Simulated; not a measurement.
Reactions of C₂H₅NSi (`[SiH3]C1=NC1`).

Calculated with an electronic-structure code (gas phase, PBE0-D4/def2-TZVP geometries, no zero-point term in ΔE). CCSD(T)/CBS adds triple-zeta CCSD(T) − MP2 to the extrapolated MP2 energy (def2 sets, frozen cores). This one scheme is used for every species, atoms too. DFT in def2-TZVPP. B3LYP here is the variant with VWN-RPA as its local correlation; programs differ in this. No spin–orbit coupling; open shells (•) take unrestricted orbitals. Spin–orbit coupling would lower the free atoms: a little for C, Si. For Ge, Se outer-core shells are correlated without core-valence functions, so the limit isn't a true one: a few kJ/mol of doubt a bond, and 10 to 20 or more in all where bonds break to atoms. Scalar relativity is left out up to krypton. One conformer a species, not always the lowest.

```json
{"reaction": "`[SiH3]C1=NC1` + H₂Se → `[SeH]C1=NC1` + SiH₄", "CCSD(T)/CBS(def2) (eV)": "0.38"}
{"reaction": "`[SiH3]C1=NC1` → 2 C• + 5 H• + N• + Si•", "CCSD(T)/CBS(def2) (eV)": "33.88"}
{"reaction": "`[SiH3]C1=NC1` + `O[SiH2][SiH2]O` → `O[SiH2][SiH2]O[SiH3]` + `C1=NC1`", "CCSD(T)/CBS(def2) (eV)": "-0.89"}
{"reaction": "`[SiH3]C1=NC1` → `C#CN[SiH3]`", "CCSD(T)/CBS(def2) (eV)": "-0.61"}
{"reaction": "`[SiH3]C1=NC1` → `[SiH3]C1C=N1`", "CCSD(T)/CBS(def2) (eV)": "?"}
{"reaction": "`[SiH3]C1=NC1` → `C[SiH2]C#N`", "CCSD(T)/CBS(def2) (eV)": "?"}
{"reaction": "`[SiH3]C1=NC1` → `C#C[SiH2]N`", "CCSD(T)/CBS(def2) (eV)": "-1.64"}
{"reaction": "`[SiH3]C1=NC1` + `OC1=CS1` → `[SiH3]OC1=CS1` + `C1=NC1`", "CCSD(T)/CBS(def2) (eV)": "?"}
{"reaction": "`[SiH3]C1=NC1` + `C[S][GeH2][OH]` → `C[S][GeH2][SiH3]` + `OC1=NC1`", "CCSD(T)/CBS(def2) (eV)": "0.68"}
{"reaction": "`[SiH3]C1=NC1` + `O[Si](Cl)(Cl)Cl` → `[SiH3]O[Si](Cl)(Cl)Cl` + `C1=NC1`", "CCSD(T)/CBS(def2) (eV)": "-0.92"}
```

**Question.** Fill in the missing values. (Estimate.)

**Answer.** The program gave: `[SiH3]C1=NC1` → `[SiH3]C1C=N1`: +0.27 eV; `[SiH3]C1=NC1` → `C[SiH2]C#N`: -2.44 eV; `[SiH3]C1=NC1` + `OC1=CS1` → `[SiH3]OC1=CS1` + `C1=NC1`: -0.79 eV.

Largest T1 diagnostic: 0.013, for `OC1=CS1`.

Wall-clock times of runs on species here (3 to 13 atoms): PBE0-D4/def2-TZVPP single point (18 runs), 0.45 to 6 s each on 2 to 4 threads, plus one NVIDIA H100 GPU for one of the runs; PBE0-D4/def2-TZVP vibrational analysis (14 runs), 4.5 s to 4 min each on 2 to 4 threads. They ran on various AMD EPYC, Arm Neoverse and Intel Xeon processors (where recorded). Some hosts and some GPUs were shared with other jobs. The program was a development build.
